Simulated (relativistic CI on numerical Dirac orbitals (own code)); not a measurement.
Cn¹⁰⁶⁺: sensitivity of the levels to the model

Base calculation: Dirac-Coulomb-Breit CI, KLI orbitals optimised for each configuration, QED by a radiative potential, unscaled Slater integrals.

CI space (outside the closed core 1s2): 2s2 2p2, 2s 2p3, 2p4, 2s2 2p 3s, 2s2 2p 3p, 2s2 2p 3d, 2p3 3s, 2s 2p2 3s, 2p3 3p, 2p3 3d, 2s2 2p 4s, 2s 2p2 3p, 2s2 2p 4p, 2s2 3s2, 2s2 2p 4d, 2s2 2p 4f. Levels of other configurations are missing.

Variants: (1) configuration mixing switched off; (2) QED terms removed. Shifts of the energy above 2s2 2p2 3P_0, in eV, for the lowest level and the first level of each name with at least 55 % of one term (blank where a level changes its place among those of its configuration and J or its character, or is not in the variant):

| Level | Base | Δ(1) | Δ(2) |
| --- | --- | --- | --- |
| 2s2 2p2 3P_0 | 0.0 | 0.0 | 0.0 |
| 2s2 2p2 3P_1 | 11228.9 | -4.7 | +11.1 |
| 2s2 2p2 1D_2 | 11237.6 | -4.8 | +11.1 |
| 2s2 2p2 3P_2 | 22602.6 | +4.2 | +23.5 |
| 2s2 2p2 1S_0 | 22723.6 | +5.7 | +23.6 |
| 2s 2p3 3D°_3 | 23035.6 | -6.2 | +91.2 |
| 2s 2p3 3P°_0 | 23198.1 | -6.0 | +91.4 |
| 2s 2p3 1D°_2 | 23230.2 | -5.5 | +91.4 |
| 2s 2p3 3P°_1 | 23237.5 | -5.9 | +91.4 |
| 2p4 3P_2 | 23821.9 | -16.6 | +159.3 |
| 2p4 1S_0 | 23944.6 | -17.3 | +159.4 |
| 2s2 2p 3s 3P°_0 | 30505.5 | -3.1 | +6.1 |
| 2s2 2p 3s 3P°_1 | 30506.7 | -4.8 | +5.9 |
| 2s2 2p 3p 3D_1 | 30647.6 | -5.5 | +26.6 |
| 2s2 2p 3p 3P_0 | 30774.9 | 0.0 | +27.4 |
| 2s 2p2 3s 3P_0 | 31132.3 | -16.8 | +72.9 |
| 2s2 2p 3d 3F°_2 | 34120.4 | -6.1 | +34.7 |
| 2p4 3P_1 | 35147.3 | -7.7 | +171.9 |
| 2p4 1D_2 | 35156.2 | -7.7 | +171.9 |
| 2s2 2p 4s 3P°_1 | 40710.2 | -7.5 | +23.2 |
| 2s2 2p 4s 3P°_0 | 40710.9 | -7.5 | +23.2 |
| 2s2 2p 4p 3D_1 | 40766.9 | -7.7 | +31.7 |

At this charge energies of transitions that change n are usually good to better than 1 %, and those within a shell (Δn = 0) to a few per cent.

Ionisation energy from the two ground configurations alone: base 52451.8 eV; QED terms removed 52488.5 eV.

LS names give the leading component of a level, which can be under half, so a name can repeat, a term be missing and a line seem to break the LS rules.

Cost: 3 timed runs behind this took 0.43 to 1.3 s of wall time each, on one thread (processor not recorded).
